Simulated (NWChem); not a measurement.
System: B2H6; SMILES of its parts B.B

Here is an NWChem input.

```
start job
memory heap 200 mb stack 900 mb global 1100 mb
geometry units angstroms noautoz
  B      0.000000     0.884514     0.000000
  B      0.000000    -0.884514     0.000000
  H      0.000000     0.000000     0.975769
  H      1.040852     1.462766     0.000000
  H     -1.040852     1.462766     0.000000
  H      0.000000     0.000000    -0.975769
  H      1.040852    -1.462766     0.000000
  H     -1.040852    -1.462766     0.000000
end
basis spherical
  B library 6-31+g*
  H library 6-31+g*
end
dft
  xc b3lyp
  iterations 150
end
tddft
  cis
  nroots 6
  notriplet
end
task tddft energy
```

Output (shortened):

```
             Northwest Computational Chemistry Package (NWChem) 7.3.0
             --------------------------------------------------------

 D2H symmetry detected

                             Geometry "geometry" -> ""
                             -------------------------

 Output coordinates in angstroms (scale by  1.889725989 to convert to a.u.)

  No.       Tag          Charge          X              Y              Z
 ---- ---------------- ---------- -------------- -------------- --------------
    1 B                    5.0000     0.00000000     0.88451400     0.00000000
    2 B                    5.0000     0.00000000    -0.88451400     0.00000000
    3 H                    1.0000     0.00000000     0.00000000     0.97576900
    4 H                    1.0000     1.04085200     1.46276600     0.00000000
    5 H                    1.0000    -1.04085200     1.46276600     0.00000000
    6 H                    1.0000     0.00000000     0.00000000    -0.97576900
    7 H                    1.0000     1.04085200    -1.46276600     0.00000000
    8 H                    1.0000    -1.04085200    -1.46276600     0.00000000

 Effective nuclear repulsion energy (a.u.)      32.0327368662

      Symmetry information
      --------------------

 Group name             D2h
 Group number             26
 Group order               8
 No. of unique centers     3

                                 NWChem DFT Module
                                 -----------------

 Summary of "ao basis" -> "ao basis" (spherical)
 ------------------------------------------------------------------------------
       Tag                 Description            Shells   Functions and Types
 ---------------- ------------------------------  ------  ---------------------
 B                          6-31+g*                  8       18   4s3p1d
 H                          6-31+g*                  2        2   2s

      Symmetry analysis of basis
      --------------------------

        ag         13
        au          1
        b1g         6
        b1u         6
        b2g         1
        b2u        11
        b3g         4
        b3u         6

            General Information
            -------------------
          SCF calculation type: DFT
          Wavefunction type:  closed shell.
          No. of atoms     :     8
          No. of electrons :    16
           Alpha electrons :     8
            Beta electrons :     8
          Charge           :     0
          Spin multiplicity:     1
          Use of symmetry is: off; symmetry adaption is: on
          Maximum number of iterations: 150
          AO basis - number of functions:    48
                     number of shells:    28
          Convergence on energy requested:  1.00D-06
          Convergence on density requested:  1.00D-05
          Convergence on gradient requested:  5.00D-04

              XC Information
              --------------
                         B3LYP Method XC Potential
                     Hartree-Fock (Exact) Exchange  0.200
                        Slater Exchange Functional  0.800 local
                    Becke 1988 Exchange Functional  0.720 non-local
              Lee-Yang-Parr Correlation Functional  0.810
                  VWN I RPA Correlation Functional  0.190 local

             Grid Information
             ----------------
          Grid used for XC integration:  medium
          Radial quadrature: Mura-Knowles
          Angular quadrature: Lebedev.
          Tag              B.-S. Rad. Rad. Pts. Rad. Cut. Ang. Pts.
          ---              ---------- --------- --------- ---------
          B                   0.85       49          12.0       434
          H                   0.35       45          10.0       434
          Grid pruning is: on
          Number of quadrature shells:   368
          Spatial weights used:  Erf1

      Superposition of Atomic Density Guess
      -------------------------------------

 Sum of atomic energies:         -52.04919156

      Non-variational initial energy
      ------------------------------

 Total energy =     -53.306800
 1-e energy   =    -130.504802
 2-e energy   =      45.165265
 HOMO         =      -0.382920
 LUMO         =      -0.002361

      Symmetry analysis of molecular orbitals - initial
      -------------------------------------------------

  Numbering of irreducible representations:

     1 ag          2 au          3 b1g         4 b1u         5 b2g
     6 b2u         7 b3g         8 b3u

  Orbital symmetries:

[...]

                                NWChem TDDFT Module
                                -------------------

            General Information
            -------------------
           No. of orbitals :      96
            Alpha orbitals :      48
             Beta orbitals :      48
        Alpha frozen cores :       0
         Beta frozen cores :       0
     Alpha frozen virtuals :       0
      Beta frozen virtuals :       0
         Spin multiplicity :       1
    Number of AO functions :      48
        Use of symmetry is : off
      Symmetry adaption is : on
         Schwarz screening :  0.10D-07

              XC Information
              --------------
                  B3LYP Method XC Potential
              Hartree-Fock (Exact) Exchange   0.20
                 Slater Exchange Functional   0.80 local
             Becke 1988 Exchange Functional   0.72 non-local
       Lee-Yang-Parr Correlation Functional   0.81
           VWN I RPA Correlation Functional   0.19 local

             TDDFT Information
             -----------------
          Calculation type : Tamm-Dancoff TDDFT
         Wavefunction type : Restricted singlets
          No. of electrons :      16
           Alpha electrons :       8
            Beta electrons :       8
              No. of roots :       6
          Max subspacesize :    5200
            Max iterations :     100
               Target root :       1
           Target symmetry : none
      Symmetry restriction : off
                 Algorithm : Optimal
        Davidson threshold :  0.10D-03

    6 smallest eigenvalue differences (eV)
--------------------------------------------------------
  No. Spin  Occ  Vir  Irrep   E(Occ)    E(Vir)   E(Diff)
--------------------------------------------------------
    1    1    8    9 b2g      -0.334    -0.041     7.963
    2    1    7    9 b3g      -0.379    -0.041     9.190
    3    1    8   10 b1g      -0.334     0.010     9.369
    4    1    6    9 au       -0.392    -0.041     9.539
    5    1    8   11 b3u      -0.334     0.027     9.815
    6    1    8   12 au       -0.334     0.031     9.916
--------------------------------------------------------

  Entering Davidson iterations
  Restricted singlet excited states

  Iter   NTrls   NConv    DeltaV     DeltaE      Time
  ----  ------  ------  ---------  ---------  ---------
    1      6       0     0.36E-01   0.10+100        1.5
    2     12       0     0.73E-02   0.26E-02        1.5
    3     18       2     0.93E-03   0.11E-03        1.6
    4     22       4     0.48E-03   0.47E-05        1.2
    5     24       6     0.56E-04   0.38E-06        0.8
  ----  ------  ------  ---------  ---------  ---------
  Convergence criterion met

  Ground state ag        -53.289748475211 a.u.

  ----------------------------------------------------------------------------
  Root   1 singlet b2g            0.243328746 a.u.                6.6213 eV
  ----------------------------------------------------------------------------
     Transition Moments    X -0.00000   Y -0.00000   Z  0.00000
     Dipole Oscillator Strength                    0.0000000000
     Electric Quadrupole                           0.0000001419
     Magnetic Dipole                               0.0000040247
     Total Oscillator Strength                     0.0000041665

     Occ.    8  b1g ---  Virt.    9  b3g      0.99737
     Occ.    8  b1g ---  Virt.   17  b3g     -0.06095
  ----------------------------------------------------------------------------
  Root   2 singlet b3g            0.287340968 a.u.                7.8189 eV
  ----------------------------------------------------------------------------
     Transition Moments    X  0.00000   Y  0.00000   Z  0.00000
     Dipole Oscillator Strength                    0.0000000000
     Electric Quadrupole                           0.0000005472
     Magnetic Dipole                               0.0000098820
     Total Oscillator Strength                     0.0000104292

     Occ.    3  ag  ---  Virt.    9  b3g      0.05082
     Occ.    7  ag  ---  Virt.    9  b3g     -0.99499
     Occ.    7  ag  ---  Virt.   17  b3g      0.06878
  ----------------------------------------------------------------------------
  Root   3 singlet au             0.298851224 a.u.                8.1322 eV
  ----------------------------------------------------------------------------
     Transition Moments    X  0.00000   Y  0.00000   Z -0.00000
     Dipole Oscillator Strength                    0.0000000000
     Electric Quadrupole                           0.0000000000
     Magnetic Dipole                               0.0000000000
     Total Oscillator Strength                     0.0000000000

     Occ.    6  b3u ---  Virt.    9  b3g     -0.99644
     Occ.    6  b3u ---  Virt.   17  b3g      0.06548
  ----------------------------------------------------------------------------
  Root   4 singlet b1g            0.310111608 a.u.                8.4386 eV
  ----------------------------------------------------------------------------
     Transition Moments    X -0.00000   Y -0.00000   Z -0.00000
     Dipole Oscillator Strength                    0.0000000000
     Electric Quadrupole                           0.0000004782
     Magnetic Dipole                               0.0000006762
     Total Oscillator Strength                     0.0000011543

[...]
```

Level: B3LYP/6-31+G* (spherical d), TDA. Geometry: optimised at B3LYP/6-31G* (spherical d).
